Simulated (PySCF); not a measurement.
C2BFN2O2, SMILES O=C=NB(F)N=C=O. Heavy atoms are numbered as in [B:1]([F:2])([N:3]=[C:4]=[O:5])[N:6]=[C:7]=[O:8].

Coordinates come from a PBE0-D3(BJ)/def2-SVP optimisation. One conformer was computed; it need not be the lowest.

All values below come from PBE/def2-TZVP (PySCF).

ESP charges are fitted to the potential on shells at 1.4 to 2.0 van der Waals radii. Atomic charges (e), one atom of each kind:

| atom | Löwdin | IAO | Mulliken | ESP fit | meta-Löwdin |
|---|---|---|---|---|---|
| B1 | -0.88 | 0.58 | 0.17 | 0.87 | 0.46 |
| F2 | 0.38 | -0.29 | -0.18 | -0.28 | -0.26 |
| N3 | 0.32 | -0.35 | -0.02 | -0.60 | -0.27 |
| C4 | -0.30 | 0.52 | 0.17 | 0.64 | 0.47 |
| O5 | 0.23 | -0.31 | -0.15 | -0.33 | -0.30 |

Computed Mayer and Wiberg (Löwdin basis) orders of the bonds:
| bond | Mayer | Wiberg |
|---|---|---|
| B1–F2 | 1.35 | 2.09 |
| B1–N3 | 1.20 | 1.48 |
| N3–C4 | 2.09 | 2.32 |
| C4–O5 | 2.15 | 2.85 |
| B1–N6 | 1.20 | 1.48 |
| N6–C7 | 2.09 | 2.32 |
| C7–O8 | 2.15 | 2.85 |
